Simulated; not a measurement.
Ac17+, configuration [Xe] 4f14 5d4 (the NIST ground configuration). All-electron calculation, Dirac Kohn-Sham, BLYP, spin-unpolarised, spherical densities, finite nucleus; open shells fill j = l - 1/2 first; Fermi nuclear charge, rms radius 5.6697 fm. Program: a radial shooting solver on a logarithmic mesh with Libxc functionals.

X-ray form factor f0, the Fourier transform of the density (f0(0) = 72):

sin(theta)/lambda (1/angstrom),f0 (electrons)
0.05,71.747
0.1,71.001
0.15,69.794
0.2,68.176
0.25,66.215
0.3,63.983
0.4,59.016
0.5,53.844
0.6,48.889
0.8,40.423
1,33.920
1.25,27.699
1.5,22.932
2,16.896

Cost: the run behind this needed 0.17 s on one thread (processor not recorded).
